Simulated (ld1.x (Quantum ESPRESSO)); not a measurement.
# u(r) = r·R(r): atom against pseudo-atom (radium)

Columns: radius, all-electron u(r) and pseudo u(r) of the 7s shell (level -3.20 eV) of radium in the configuration [Xe] 4f14 5d10 6s2 6p6 6d0.5 7s1.5 7p0; Wu–Cohen, scalar-relativistic, PAW scheme, ld1.x (Quantum ESPRESSO) 7.5.

```
r (bohr)  all-electron   pseudo
   0.228       -0.0870  -0.1885
   0.455        0.0887  -0.3433
   0.682        0.1245  -0.4406
   0.910       -0.0666  -0.4693
   1.138       -0.2144  -0.4322
   1.365       -0.2488  -0.3451
   1.592       -0.1953  -0.2278
   1.820       -0.0933  -0.0990
   2.047        0.0253   0.0268
   2.275        0.1421   0.1430
   2.502        0.2454   0.2454
   2.730        0.3317   0.3317
   2.958        0.3998   0.3998
   3.185        0.4504   0.4504
   3.412        0.4862   0.4862
   3.640        0.5094   0.5094
   3.868        0.5220   0.5220
   4.095        0.5259   0.5259
   4.322        0.5226   0.5226
   4.550        0.5133   0.5133
   4.778        0.4994   0.4994
   5.005        0.4817   0.4817
   5.232        0.4610   0.4610
   5.460        0.4380   0.4380
   5.688        0.4134   0.4134
   5.915        0.3881   0.3881
```

**Question.** How many radial nodes do the two functions have?

**Answer.** The all-electron 7s function has n − l − 1 = 6 (the table is too coarse to show those close to the nucleus); the pseudo-wave has 1, since 1 lower shell of the same l stays in the valence.

**Question.** At about which radius was the pseudo-wave matched?

**Answer.** 2.60 bohr, where the columns begin to agree (steps of 0.23 bohr).

**Question.** Is the pseudo-wave norm-conserving?

**Answer.** No, it belongs to a PAW set: the norm inside the radius is not constrained, and the difference is carried by the augmentation charge.

Timing: the run behind this took 2.9 s on one thread (processor not recorded).
